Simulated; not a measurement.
Au(NCMe)F (C₂H₃AuFN) was relaxed with PBE0-D4 (def2-SVP, def2-SVPD) in these states: charge -1 doublet, neutral singlet. The geometries follow in no particular order.

In the def2 sets Au takes a core potential; there is no spin–orbit coupling.

A:

```xyz
8

Au   -2.663   -0.535    0.669
N    -0.819   -0.165    0.210
C     0.279    0.056   -0.067
C     1.655    0.333   -0.416
H     1.695    1.058   -1.241
H     2.157   -0.594   -0.730
H     2.186    0.749    0.453
F    -4.489   -0.903    1.121
```

B:

| atom | x (Å) | y (Å) | z (Å) |
| --- | --- | --- | --- |
| Au1 | 1.440 | -1.788 | -0.080 |
| N2 | 1.150 | -0.035 | 0.800 |
| C3 | 0.335 | 0.865 | 0.776 |
| C4 | -0.934 | 1.085 | 0.005 |
| H5 | -1.136 | 0.235 | -0.676 |
| H6 | -0.868 | 2.013 | -0.585 |
| H7 | -1.784 | 1.205 | 0.694 |
| F8 | 1.797 | -3.579 | -0.934 |

**Question.** Judge from the bond lengths which geometry belongs to which state (an estimate).

**Answer.** A is the neutral singlet (Au1–F8 1.917 Å, N2–C3 1.154 Å, C3–C4 1.446 Å); B is the charge -1 doublet (Au1–F8 2.017 Å, N2–C3 1.215 Å, C3–C4 1.500 Å).

Wall times with 8 atoms in the input: PBE0-D4/def2-SVP relaxation, 8 s; PBE0-D4/def2-SVPD relaxation, 2.1 min. They ran on 4 threads of Arm Neoverse V2. This isn't a like-for-like benchmark. The hosts were shared with other jobs. The program was a development build.
